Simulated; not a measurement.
The numbers below are computed, except where a source is named.
Species: Rg. Configuration: [Rn] 5f14 6d10 7s1 (a chosen configuration; the ground configuration is not known).

Code: a radial shooting solver on a logarithmic mesh with Libxc functionals. Model: scalar-relativistic Kohn-Sham, BLYP, spin-polarised, spherical densities, finite nucleus; open shells are filled with parallel spins first (spin-orbit coupling, left out, can overturn this in heavy ions); Fermi nuclear charge, rms radius 6.05 fm (estimated from 0.836 A^(1/3) + 0.57 fm).

Energy parts (eV):
part                       energy
total                 -1245812.97
kinetic                1635646.57
electron-nucleus      -3308657.19
Hartree                 445497.01
exchange-correlation    -18299.36

Orbitals (lengths in bohr, moments of r in powers of bohr):
orbital,occ.,eigenvalue (eV),<r^2>,<r>
1s up,1,-187493.3,0.0001453,0.009982
1s down,1,-187493.3,0.0001453,0.009982
2s up,1,-37990.11,0.002114,0.04190
2s down,1,-37990.10,0.002114,0.04190
2p up,3,-28735.25,0.002181,0.04205
2p down,3,-28735.25,0.002181,0.04205
3s up,1,-10148.34,0.01374,0.1093
3s down,1,-10148.33,0.01374,0.1093
3p up,3,-7675.916,0.01639,0.1187
3p down,3,-7675.909,0.01639,0.1187
3d up,5,-6143.620,0.01399,0.1095
3d down,5,-6143.614,0.01399,0.1095
4s up,1,-2875.890,0.06144,0.2332
4s down,1,-2875.880,0.06144,0.2332
4p up,3,-2075.630,0.07745,0.2612
4p down,3,-2075.618,0.07745,0.2612
4d up,5,-1492.545,0.08356,0.2698
4d down,5,-1492.532,0.08356,0.2698
4f up,7,-946.9349,0.07577,0.2564
4f down,7,-946.9229,0.07577,0.2564
5s up,1,-732.7409,0.2379,0.4613
5s down,1,-732.7263,0.2379,0.4613
5p up,3,-467.2280,0.3188,0.5331
5p down,3,-467.2105,0.3188,0.5331
5d up,5,-256.1201,0.4113,0.6027
5d down,5,-256.0947,0.4113,0.6027
5f up,7,-62.9344,0.6216,0.7301
5f down,7,-62.9025,0.6213,0.7300
6s up,1,-125.7745,1.007,0.9507
6s down,1,-125.7411,1.007,0.9506
6p up,3,-56.0336,1.613,1.199
6p down,3,-55.9561,1.608,1.197
6d up,5,-6.3925,4.162,1.871
6d down,5,-6.0610,4.133,1.863
7s up,1,-8.4900,7.587,2.580
7s down,0,-7.9869,7.715,2.598

The highest occupied level is 6d down at -6.061 eV. The configuration is held as typed, so some empty levels lie below it. The density falls to 0.001 e/bohr^3 at r = 4.37 bohr. Spin moment in Bohr magnetons: 1. The spin density at the nucleus is 1417 e/bohr^3 (1s 4, 2s 1, 3s 0, 4s -0, 5s 1, 6s 1, 7s 1410). Summed over all electrons, <r^2> = 78.71 bohr^2, which gives a Langevin (diamagnetic) susceptibility term of -62.3 x 10^-6 cm^3/mol.

Timing: the run behind this needed 0.49 s on one thread (processor not recorded).
